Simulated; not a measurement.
Born–Oppenheimer molecular dynamics of BF3H2 (6 atoms, charge 0, multiplicity 1). It starts at the highest image of a converged band, a first-order saddle point between two minima.

All numbers below come from an electronic-structure code, RKS PBE-D4/def2-SVP.

| Item | Value |
| --- | --- |
| ensemble | NVE (velocity Verlet) |
| time step | 0.5 fs |
| steps asked | 200 |
| starting velocities drawn for | 300 K |
| seed | 4091 |

First frame:

```xyz
6
Properties=species:S:1:pos:R:3
B 0.010 -0.169 0.057
H 0.008 0.197 1.355
F 1.159 0.131 -0.554
F -1.158 0.074 -0.541
F 0.051 -1.729 0.557
H 0.035 -0.905 1.357
```

**Question.** What does the run give?

**Answer.** All steps were run.

```
steps done                                               : 200
time covered                                             : 100 fs
mean temperature over the second half                    : 722 K
spread of the potential energy over the second half      : 8.0 meV per atom
mean potential energy of the second half above the start : -36.3 meV per atom
```

The conserved energy stayed within 0.34 meV per atom of its start (net change 0.23 meV per atom), so the integration is sound. The kinetic energy rose, since the run started high on the potential surface and went downhill. It ends in pieces (BF2H + FH), so much of that is their flight and rotation, not heat. A run of 0.1 ps of so small a system gives no equilibrium averages. The orbitals stay closed-shell, which can raise the energy where a bond breaks towards radicals; this wasn't checked here.

**Question.** What happens to the structure?

**Answer.** Between its relaxed ends the band would form B1–F5, H2–H6 and break B1–H2, F5–H6. These pairs go: B1–F5 1.64 → 3.47 Å, H2–H6 1.10 → 4.88 Å, B1–H2 1.35 → 1.26 Å, F5–H6 1.15 → 0.88 Å. In the last frame they stand as before the step (other bonds may differ from the relaxed reactants and products). It ends as BF2H + FH. Pairs count as bonded within 1.25 times the sum of covalent radii (0.12 Å more for H–H). Another seed would give other details.

**Question.** How do temperature and energy run in time?

**Answer.** 
```csv
time (fs),T (K),potential energy less start (eV),conserved less start (meV/atom)
0,300,0.000,0.00
5,94,0.107,0.11
10,173,0.066,0.06
15,372,-0.038,-0.01
20,555,-0.132,-0.08
25,816,-0.268,-0.19
30,992,-0.359,-0.24
35,867,-0.293,0.11
40,874,-0.295,0.25
45,857,-0.287,0.14
50,856,-0.289,-0.16
55,813,-0.266,-0.16
60,838,-0.279,-0.08
65,796,-0.257,0.01
70,652,-0.181,0.19
75,711,-0.213,0.02
80,741,-0.228,-0.09
85,694,-0.205,-0.18
90,688,-0.201,-0.15
95,587,-0.147,0.19
100,583,-0.145,0.23
```

Run time: 3.1 min on 1 thread of Arm Neoverse V2, on a shared host, peak memory 0.1 GiB.
